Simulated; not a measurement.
`[CH3][Ti-]1([Cl])([Cl])[O]C=CC=[O+]1`, 15 atoms. The species carries charge 0 and has multiplicity 1. Correlated methods include outer-core shells of Ti, which these sets cover unevenly. Scalar relativity is left out up to krypton. Hardware: A = 5 threads of an AMD EPYC 7R13 on a shared host; B = 5 threads of an AMD EPYC 7R13 on a shared host and a share of an NVIDIA H100 80 GB. Correlated methods freeze the cores.

Task: Give the basis size and wall time and peak host memory of each of these runs. RKS LC-ωPBE/def2-TZVPP energy [B]; RHF-MP2/def2-QZVPP energy [B]; RHF-CCSD(T)/def2-TZVPP energy [B]; RKS r2SCAN0-D4/def2-TZVPP energy [B]; RKS PBE0-D4/def2-SVP energy [A]; RKS PBE-QIDH (frozen core)/def2-TZVPP energy [B]; RKS PBE0-D4/def2-TZVP relaxation (12 steps) [B]; RKS ωB97M-V/def2-SVP energy [A]; direct RPA on PBE orbitals/def2-TZVPP energy [B]; RKS HSE06 (plane-wave form)-D4/def2-TZVPP energy [B]; RKS PBE0-D4/def2-TZVP frequencies [B]; RHF-CCSD(T)/def2-SVP energy [B]. (An estimate is asked.)

Result: The calculation gave: Other jobs shared the machine, so times are rough.

```tsv
level	job	functions	wall time	peak host memory (GiB)
RKS PBE0-D4/def2-SVP	energy [A]	181	4.6 s	1
direct RPA on PBE orbitals/def2-TZVPP	energy [B]	418	12 s	2
RKS r2SCAN0-D4/def2-TZVPP	energy [B]	418	12 s	1
RHF-MP2/def2-QZVPP	energy [B]	755	12 s	1.4
RHF-CCSD(T)/def2-SVP	energy [B]	181	13 s	1
RKS PBE-QIDH (frozen core)/def2-TZVPP	energy [B]	418	14 s	2
RKS HSE06 (plane-wave form)-D4/def2-TZVPP	energy [B]	418	14 s	1
RKS ωB97M-V/def2-SVP	energy [A]	181	15 s	1
RKS LC-ωPBE/def2-TZVPP	energy [B]	418	16 s	1
RKS PBE0-D4/def2-TZVP	relaxation (12 steps) [B]	341	58 s	1.1
RHF-CCSD(T)/def2-TZVPP	energy [B]	418	59 s	1.9
RKS PBE0-D4/def2-TZVP	frequencies [B]	341	4.3 min	1.1
```

LC-ωPBE has ω = 0.4 bohr⁻¹.
